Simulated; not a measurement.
Reactions of C₃H₁₀AlB (`CCC[BH][AlH2]`).

Calculated with an electronic-structure code (gas phase, PBE0-D4/def2-TZVP geometries, no zero-point term in ΔE). CCSD(T)/CBS adds triple-zeta CCSD(T) − MP2 to the extrapolated MP2 energy (def2 sets, frozen cores). This one scheme is used for every species. DFT in def2-TZVPP. B3LYP here is the variant with VWN-RPA as its local correlation; programs differ in this. For Se outer-core shells are correlated without core-valence functions, which leaves a few kJ/mol of doubt a bond. Scalar relativity is left out up to krypton. Each species was taken in one conformer, which may not be the lowest. Close contacts that the SMILES don't draw, and that count in the energies: Se···Al 2.75 Å in `[AlH2][BH]C[SeH]`.

| reaction | CCSD/CBS(def2) (kcal/mol) | B3LYP-D4 (kcal/mol) | PBE-D4 (kcal/mol) | CCSD(T)/CBS(def2) (kcal/mol) |
| --- | --- | --- | --- | --- |
| `CCC[BH][AlH2]` + NH₃ → `CCCBN` + `[AlH3]` | -38.9 | -39.8 | -37.1 | -38.8 |
| `CCC[BH][AlH2]` + H₂Se → `[AlH2][BH]C[SeH]` + `CC` | -4.8 | -4.7 | -6.8 | -5.6 |
| `CCC[BH][AlH2]` + H₂O → `OC[BH][AlH2]` + `CC` | 13.9 | 11.4 | 11.9 | 14.5 |
| `CCC[BH][AlH2]` + H₂S → `CCCBS` + `[AlH3]` | -29.6 | -30.4 | -29.6 | -30.3 |

Largest T1 diagnostic: 0.012, for `CCCBS`.

Wall-clock times of runs on species here (3 to 15 atoms): PBE0-D4/def2-TZVPP single point (11 runs), 0.2 to 3.6 s each; PBE0-D4/def2-TZVP vibrational analysis (8 runs), 0.8 s to 3.1 min each. They ran on 2 to 4 threads of various AMD EPYC and Arm Neoverse processors (where recorded). Some hosts were shared with other jobs. The program was a development build.
